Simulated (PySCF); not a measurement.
From one molecule to another.

First species: C5H7NO.
Numbering: `[H]/[N:7]=[CH:6]\[CH2:5][C:3]([CH:2]=[CH2:1])=[O:4]` (hydrogens: H8, H9 on C1; H10 on C2; H11, H12 on C5; H13 on C6; H14 on N7)

Cartesian coordinates in Å at the GFN2-xTB level; atoms count from 1:
```
atom  x, y, z in Å
C1    -2.5070    0.3377   -0.0297
C2    -1.2249    0.4925    0.2773
C3    -0.4245   -0.6276    0.8128
O4    -0.8598   -1.7445    0.9646
C5     1.0246   -0.2788    1.1129
C6     1.7967   -0.4030   -0.1777
N7     2.3455    0.5027   -0.8402
H8    -2.9842   -0.6185    0.1140
H9    -3.1090    1.1370   -0.4265
H10   -0.7200    1.4384    0.1421
H11    1.4198   -1.0031    1.8267
H12    1.1057    0.7338    1.5121
H13    1.8639   -1.4113   -0.5749
H14    2.2725    1.4443   -0.4556
```

Second species: C2H2FOP.
Structure used (GFN2-xTB), in Å, numbered top down from 1:
```
atom  x, y, z in Å
O1     1.7812   -0.3398   -1.2750
P2     0.9626   -0.1162   -0.0921
C3    -0.5991    0.7945   -0.0151
C4    -0.7713   -0.5277    0.1137
F5    -1.7940   -1.3572    0.2021
H6     1.6148   -0.1327    1.1288
H7    -1.1909    1.6840   -0.0895
```

Levels: CAM-B3LYP/def2-SVPD for dipole moment, HOMO energy, LUMO energy, HOMO–LUMO gap, static isotropic polarisability and electronic spatial extent ⟨r²⟩ about the centre of nuclear charge; TDDFT CAM-B3LYP/def2-SVPD for lowest singlet excitation; TDA CAM-B3LYP/def2-SVPD for lowest triplet excitation (Tamm–Dancoff); GFN2-xTB for rotational constant A and rotational constant C. Geometries: GFN2-xTB. Each species is one conformer at its optimised geometry, gas phase, non-relativistic unless stated. Electronic properties by PySCF.

Dipoles, sizes and rotational constants follow the conformer. The torsions of the flexible species, by atom-mapped SMILES:
- `[H]/[N:7]=[CH:6]\[CH2:5][C:3]([CH:2]=[CH2:1])=[O:4]`: C1–C2–C3–O4 2°, C2–C3–C5–C6 -84°, C3–C5–C6–N7 113°

**Question.** Which of the two has the higher T1 energy, and by how much?

**Answer.** The second: 4.87 eV against 3.28 eV, a difference of 1.59 eV.

**Question.** Which has the higher HOMO–LUMO gap?

**Answer.** The second: 9.86 eV against 7.89 eV, a difference of 1.97 eV.

**Question.** Which has the higher HOMO energy?

**Answer.** The first: -8.93 eV against -9.70 eV, a difference of 0.77 eV.

**Question.** Which has the higher LUMO energy?

**Answer.** The second: 0.16 eV against -1.04 eV, a difference of 1.20 eV.

**Question.** Which has the higher ⟨r²⟩?

**Answer.** The first: 861 bohr² against 485 bohr², a difference of 376 bohr².

**Question.** Which of the two has the higher S1 energy, and by how much?

**Answer.** The second: 5.95 eV against 3.75 eV, a difference of 2.20 eV.

**Question.** Which of the two has the higher rotational constant C, and by how much?

**Answer.** The second: 2.397 GHz against 1.401 GHz, a difference of 0.996 GHz.

**Question.** Which of the two has the higher rotational constant A, and by how much?

**Answer.** The second: 11.123 GHz against 4.765 GHz, a difference of 6.358 GHz.

On the first: A dipole of 2.96 D is allowed in C1, and pure rotational transitions are dipole-allowed. The principal polarisabilities are 53.3, 72.2 and 86.1 au; their mean is the isotropic value.

On the second: In wavenumbers S1 is 48000 cm⁻¹ (1 eV = 8065.54 cm⁻¹). The principal polarisabilities are 39.1, 44.8 and 56.8 au; their mean is the isotropic value.

Run times: of two timed runs behind this (TDDFT CAM-B3LYP/def2-SVPD; inputs of 7 to 14 atoms), the shorter needed 7.8 s of wall time and the longer 28 s, on one thread of Arm Neoverse V2 (where recorded). Some hosts were shared, so the times are rough.
